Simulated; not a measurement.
Input:

Input:
```yaml
crystal:
  periodic: [false, false, false]
  atoms:
    - {symbol: As, position_ang: [0.01441546, 0.01990738, 0.05382047]}
    - {symbol: H, position_ang: [-0.74881584, -1.03350634, -0.75816386]}
    - {symbol: H, position_ang: [-1.19082544, 1.15022297, -0.50923401]}
    - {symbol: H, position_ang: [1.46393108, -0.77366026, -0.50867770]}
basis:
  gaussian:
    orbitals: def2-TZVPD
hamiltonian:
  xc: {name: wB97X}
total_charge: -1
magnetization: {spin_polarized: true, initial_magnetization: 1}
```

**Question.** Which total energy does the run end on?

**Answer.** -2237.64165 Eh (wB97X/def2-TZVPD). The basis has 81 functions.
